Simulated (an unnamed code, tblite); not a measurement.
Removing and adding an electron: Cu(CO)(SiH3) (CH₃CuOSi). Total charge 0; singlet. Geometry: B3LYP-D4/def2-SVP. The unnamed code, gas phase; energy differences of separate SCF runs; the oxidised species was run as a doublet alone; the reduced species was run as a doublet alone.

Cartesian coordinates in Å:
```
Cu -0.541 -0.189 0.672
C -1.730 -0.607 2.087
O -2.446 -0.860 2.924
Si 0.897 0.315 -1.077
H 2.216 -0.403 -1.005
H 1.257 1.772 -1.167
H 0.346 -0.029 -2.433
```

The xTB rows come from tblite.

| level | −HOMO (eV) | vertical IE (eV) | −LUMO (eV) | vertical EA (eV) | HOMO–LUMO gap (eV) | IE − EA (eV) | remarks |
| --- | --- | --- | --- | --- | --- | --- | --- |
| r2SCAN-D4/def2-TZVP | 6.01 | 8.74 | 3.36 | – | 2.66 | – | – |
| r2SCAN-D4/def2-TZVPD | 6.02 | – | 3.40 | 0.73 | 2.62 | – | HOMO above zero (-1 doublet) |
| PBE0-D4/def2-TZVP | 6.65 | 8.64 | 2.56 | – | 4.09 | – | – |
| PBE0-D4/def2-TZVPD | 6.66 | – | 2.64 | 0.71 | 4.02 | – | HOMO above zero (-1 doublet) |

Q: Estimate the rows for GFN1-xTB, GFN2-xTB, PBE-D4/def2-TZVP, PBE-D4/def2-TZVPD.

A: 
```json
{"level": "GFN1-xTB", "−HOMO (eV)": "11.17", "vertical IE (eV)": "13.67", "−LUMO (eV)": "9.92", "vertical EA (eV)": "6.59", "HOMO–LUMO gap (eV)": "1.25", "IE − EA (eV)": "7.07", "remarks": "–"}
{"level": "GFN2-xTB", "−HOMO (eV)": "9.61", "vertical IE (eV)": "12.20", "−LUMO (eV)": "9.21", "vertical EA (eV)": "5.19", "HOMO–LUMO gap (eV)": "0.40", "IE − EA (eV)": "7.01", "remarks": "–"}
{"level": "PBE-D4/def2-TZVP", "−HOMO (eV)": "5.86", "vertical IE (eV)": "8.80", "−LUMO (eV)": "3.50", "vertical EA (eV)": "–", "HOMO–LUMO gap (eV)": "2.36", "IE − EA (eV)": "–", "remarks": "–"}
{"level": "PBE-D4/def2-TZVPD", "−HOMO (eV)": "5.89", "vertical IE (eV)": "–", "−LUMO (eV)": "3.56", "vertical EA (eV)": "0.70", "HOMO–LUMO gap (eV)": "2.33", "IE − EA (eV)": "–", "remarks": "HOMO above zero (-1 doublet)"}
```

   A HOMO above zero means that the electron is unbound at that level or that self-interaction error raises the level; the energy of removing that electron tells which. Raw xTB energy differences between charge states are shifted by several eV; the methods need an empirical correction for them.

Time and hardware: timed runs behind this (inputs of 7 atoms), on Arm Neoverse V1. Among them: PBE0-D4/def2-TZVP single point in the unnamed code (2 runs), 2.7 to 3.7 s each on 4 threads; PBE0-D4/def2-TZVPD single point in the unnamed code (2 runs), 2.7 to 13 s each on 4 threads; r2SCAN-D4/def2-TZVPD single point in the unnamed code (2 runs), 3.8 to 20 s each on 4 threads. The hosts were shared with other jobs. The unnamed code was a development build.
